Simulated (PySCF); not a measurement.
C₄H₉F₃Si, SMILES CC(C)[SiH2]C(F)(F)F, singlet (GFN2-xTB optimised geometry):

```
17

C     -0.782    -0.755     4.257
C     -0.354     0.112     3.073
C     -0.634     1.589     3.373
Si    -1.207    -0.469     1.472
C     -0.446     0.559     0.000
F      0.904     0.559     0.000
F     -0.816     1.856     0.000
F     -0.817     0.070    -1.200
H     -0.266    -0.442     5.162
H     -1.852    -0.666     4.429
H     -0.553    -1.802     4.077
H      0.730    -0.002     2.952
H     -1.698     1.756     3.526
H     -0.110     1.892     4.278
H     -0.301     2.228     2.560
H     -0.904    -1.856     1.123
H     -2.637    -0.167     1.413
```

Method: PySCF with B3LYP/def2-SVP.

### Question
What are the frontier orbital energies and the dipole moment?

### Answer
HOMO-2 -9.56 eV, HOMO-1 -8.98 eV, HOMO -8.31 eV, LUMO 0.48 eV, LUMO+1 0.95 eV; dipole moment 2.80 D.

On the same geometry PBE/def2-SVP (PySCF) gives HOMO-2 -8.32 eV, HOMO-1 -7.65 eV, HOMO -7.11 eV, LUMO -0.14 eV, LUMO+1 0.31 eV; dipole moment 2.53 D.

Meta-Löwdin charges at B3LYP/def2-SVP: C1 -0.28, C2 -0.25, C3 -0.28, Si4 0.62, C5 0.55, F6 -0.27, F7 -0.27, F8 -0.27, H9 0.10, H10 0.09, H11 0.09, H12 0.10, H13 0.09, H14 0.09, H15 0.10, H16 -0.10, H17 -0.10.
